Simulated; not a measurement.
A set of 12 reactions (redistribution), with CCSD(T)/CBS values in kJ/mol:

| reaction | ΔE |
| --- | --- |
| `C=CN([SiH2]Cl)[SiH2]Cl` + `N[CH](F)[GeH3]` → `NC(F)[SiH2]Cl` + `C=C[N]([GeH3])[SiH2]Cl` | 36.7 |
| `FC(F)(F)C1=CC(C(F)(F)F)=[O+][B-](Cl)(Cl)O1` + `[OH][Nb](=[S])([Cl])[Cl]` → `O[B-]1(Cl)OC(C(F)(F)F)=CC(C(F)(F)F)=[O+]1` + `[S]=[Nb]([Cl])([Cl])[Cl]` | -51.0 |
| `[AlH2][CH2][GaH2]` + `[OH][GeH]([F])[SiH3]` → `[F][GeH]([AlH2])[SiH3]` + `O[CH2][GaH2]` | 163.5 |
| `[NH2][Nb](=[O])([OH])[F]` + `[SiH3]N[SiH2]Cl` → `[NH2][Nb](=[O])([OH])[Cl]` + `F[SiH2]N[SiH3]` | -35.3 |
| `[OH][Hf]([SH])([SH])[SH]` + `[O]=[Mo]([OH])(=[S])[Cl]` → `[SH][Hf]([SH])([SH])[Cl]` + `[O]=[Mo]([OH])([OH])=[S]` | 23.8 |
| `B[SiH2]OC` + `C[Se][SiH](O)F` → `CO[SiH2][SiH](O)F` + `B[Se]C` | -39.3 |
| `C[SiH2][SiH2]F` + `[Br][SnH]([Br])[Br]` → `C[SiH2][SiH2]Br` + `[F][SnH]([Br])[Br]` | 75.3 |
| `CC[O][SbH][CH3]` + `CC[O][GeH]([O]C)[O]C` → `[CH3][SbH2]` + `CC[O][Ge]([O]C)([O]C)[O]CC` | -34.3 |
| `OC[CH2][GeH3]` + `FB[O][InH2]` → `FB[O][GeH3]` + `OC[CH2][InH2]` | 25.3 |
| `C[SiH2]B(C)C` + `CBO` → `CB(C)O` + `CB[SiH2]C` | 3.9 |
| `C[N](C)[AlH][F]` + `O[SiH](O)S[SiH3]` → `[F][AlH][S][SiH3]` + `CN(C)[SiH](O)O` | -25.8 |
| `C=NB(N)O` + `FC(F)N[SiH3]` → `NB(O)F` + `C=NC(F)N[SiH3]` | -102.6 |

Calculated with an electronic-structure code (gas phase, PBE0-D4/def2-TZVP geometries, no zero-point term in ΔE). CBS: MP2 limit from def2 TZ/QZ plus the TZ coupled-cluster correction, frozen cores. This one scheme is used for every species. DFT in def2-TZVPP. B3LYP here is the variant with VWN-RPA as its local correlation; programs differ in this. Elements past krypton have def2 core potentials. For Br, Ga, Ge, Hf, In, Mo, Nb, Sb, Se, Sn outer-core shells are correlated without core-valence functions, which leaves a few kJ/mol of doubt a bond. Scalar relativity is left out up to krypton. One conformer a species, not always the lowest. Close contacts that the SMILES don't draw, and that count in the energies: In···O 2.48 Å in `OC[CH2][InH2]`.

**Question.** Give the mean, mean absolute and largest difference (level minus CCSD(T)/CBS, kJ/mol) for: PBE-D4, PBE0-D4, B3LYP-D4, ωB97X-V, B2PLYP, PBE, r2SCAN, PBE0, HF/def2-TZVPP, SCS-MP2/def2-TZVPP, CCSD(T)/def2-TZVPP, HF/def2-QZVPP, MP2/def2-QZVPP, MP2/CBS(def2). (Estimate.)

**Answer.** The calculation gave: 
```tsv
level	mean	mean absolute	largest
PBE-D4	-0.4	8.1	-19.7
PBE0-D4	-1.1	4.9	-15.3
B3LYP-D4	0.0	3.8	-12.1
ωB97X-V	0.5	4.7	13.0
B2PLYP	-0.3	2.1	-4.8
PBE	-0.6	8.5	-20.8
r2SCAN	-0.3	3.3	-9.6
PBE0	-1.3	4.8	-16.2
HF/def2-TZVPP	-1.5	6.8	12.8
SCS-MP2/def2-TZVPP	0.0	4.4	11.9
CCSD(T)/def2-TZVPP	-1.6	2.1	-11.3
HF/def2-QZVPP	-1.3	6.5	13.0
MP2/def2-QZVPP	1.0	5.0	15.3
MP2/CBS(def2)	1.6	5.2	15.0
```

The largest T1 diagnostic in the set is 0.025, for `[O]=[Mo]([OH])([OH])=[S]` (customary mark 0.02).

CCSD(T)/CBS is a level of theory with its own doubt, and the functionals carry their triple-zeta basis error, so these figures describe this set and don't rank the functionals.

Wall times of runs on species here (5 to 27 atoms): PBE-D4/def2-TZVPP single point (48 runs), 1.3 to 12 s each on 2 to 11 threads, plus one NVIDIA H100 GPU for 10 of the runs; B3LYP-D4/def2-TZVPP single point (48 runs), 1.6 to 27 s each on 2 to 11 threads, plus one NVIDIA H100 GPU for 10 of the runs; wB97X-V/def2-TZVPP single point (48 runs), 2.2 to 28 s each on 2 to 11 threads, plus one NVIDIA H100 GPU for 10 of the runs; MP2/def2-QZVPP single point (46 runs), 3.7 to 52 s each on 2 to 11 threads, plus one NVIDIA H100 GPU for 10 of the runs; PBE0-D4/def2-TZVP relaxation (48 runs), 7 s to 4.3 min each on 2 to 11 threads, plus one NVIDIA H100 GPU for 11 of the runs; PBE0-D4/def2-TZVP vibrational analysis (30 runs), 37 s to 4.9 min each on 2 to 4 threads, plus one NVIDIA H100 GPU for 2 of the runs. They ran on various AMD EPYC, Arm Neoverse and Intel Xeon processors (where recorded). Some hosts and some GPUs were shared with other jobs. The program was a development build.
